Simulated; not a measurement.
Problem. The mean radii <r> (bohr) of the occupied orbitals of an atom or ion are listed with their occupations. Calculated with a radial shooting solver on a logarithmic mesh with Libxc functionals: non-relativistic Kohn-Sham, LB94 model potential, spin-polarised, spherical densities, point nucleus.

| orbital | occ. | <r> |
|---|---|---|
| 1s up | 1 | 0.01738 |
| 1s down | 1 | 0.01738 |
| 2s up | 1 | 0.07286 |
| 2s down | 1 | 0.07286 |
| 2p up | 3 | 0.06147 |
| 2p down | 3 | 0.06147 |
| 3s up | 1 | 0.1822 |
| 3s down | 1 | 0.1822 |
| 3p up | 3 | 0.1730 |
| 3p down | 3 | 0.1730 |
| 3d up | 5 | 0.1503 |
| 3d down | 5 | 0.1503 |
| 4s up | 1 | 0.3943 |
| 4s down | 1 | 0.3944 |
| 4p up | 3 | 0.3950 |
| 4p down | 3 | 0.3950 |
| 4d up | 5 | 0.3942 |
| 4d down | 5 | 0.3942 |
| 4f up | 7 | 0.3883 |
| 4f down | 7 | 0.3883 |
| 5s up | 1 | 0.8366 |
| 5s down | 1 | 0.8376 |
| 5p up | 3 | 0.8810 |
| 5p down | 3 | 0.8827 |
| 5d down | 5 | 1.012 |
| 5d up | 5 | 1.008 |
| 6s down | 1 | 1.795 |
| 6s up | 1 | 1.813 |
| 6p up | 2 | 1.997 |

Name the element and its charge. Open shells, if any, are filled with parallel spins first.

Solution. Z = 87, francium, charge +5: Fr5+ in [Hg] 6p2. The 1s radius gives Z: for a bare nucleus <r> = 1.5/Z, 0.01724 bohr for Z = 87, and screening makes it slightly larger (0.01738 here). The occupations add up to 82, and the charge is Z minus that.

Time and hardware: the run behind this needed 0.4 s of wall time on one thread (processor not recorded).
